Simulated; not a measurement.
A run for the program: R-HF/def2-TZVPP on BH5S (SMILES B.S), atoms moved off the minimum.

Input:
```yaml
crystal:
  periodic: [false, false, false]
  atoms:
    - {symbol: B, position_ang: [-1.30672171, -0.73667909, -0.11620020]}
    - {symbol: H, position_ang: [-1.31458812, -1.11546582, 1.04518987]}
    - {symbol: H, position_ang: [-1.86742622, 0.27855536, -0.14331912]}
    - {symbol: H, position_ang: [-1.10594785, -1.33553718, -1.00740193]}
    - {symbol: S, position_ang: [0.41423363, 0.38401594, 0.05065473]}
    - {symbol: H, position_ang: [1.54517685, -0.59853469, 0.07948104]}
    - {symbol: H, position_ang: [0.64024537, 0.79526554, -1.23105504]}
basis:
  gaussian:
    orbitals: def2-TZVPP
hamiltonian:
  xc: {name: HF}
scf: {lower_state_search: off}
output: {forces: true}
```

The log:

```
WARN dft: RAYON_NUM_THREADS=2 ignored (pool sized by the plan → 2); use --threads N
Functional definition: HF
these checks for a lower state are left out or cut short: stability, starts, cluster_reference, orbital_swaps, neighbouring_geometries, increment
integrals: 0.04 GiB planned
881 factors; their error is unknown
mean field: 0.29 GiB planned
mean field evaluation 1: about -11565.1809 eV, gradient 2.1e1 eV
mean field evaluation 2: about -11566.8494 eV, gradient 7.7e0 eV
mean field evaluation 4: about -11567.0716 eV, gradient 5.3e-1 eV
mean field evaluation 8: about -11567.1276 eV, gradient 2.0e-1 eV
mean field -11567.12767147 eV, -425.0841014458 hartree, gradient 9.8e-7 eV, S^2 0.000000; 0 other end points of the search recorded, 0 dependent functions left out
the calculation of the forces begins
reference -11567.12767147 eV, -425.0841014458 hartree; 13, 13 occupied and 130, 130 virtual orbitals, 881 factors
Total energy: -11567.12767147 eV, -425.0841014458 hartree
Atom 0 at    -1.306722    -0.736679    -0.116200 Å, force     0.490009     1.844000     3.522088 eV/Å
Atom 1 at    -1.314588    -1.115466     1.045190 Å, force    -0.143892    -0.571664    -0.636370 eV/Å
Atom 2 at    -1.867426     0.278555    -0.143319 Å, force    -1.461823     0.588826    -0.619439 eV/Å
Atom 3 at    -1.105948    -1.335537    -1.007402 Å, force     0.030434    -2.026566    -2.358946 eV/Å
Atom 4 at     0.414234     0.384016     0.050655 Å, force     3.506745    -1.746760    -0.673454 eV/Å
Atom 5 at     1.545177    -0.598535     0.079481 Å, force    -2.341984     2.268226    -0.166289 eV/Å
Atom 6 at     0.640245     0.795266    -1.231055 Å, force    -0.079489    -0.356062     0.932409 eV/Å
Dipole moment:     0.629074     0.192171    -0.192919 e Å
Checks for a lower state left out: stability, starts, cluster_reference, orbital_swaps, neighbouring_geometries, increment
```

Self-consistency was reached.

Cost: very roughly 1.3 core-seconds.
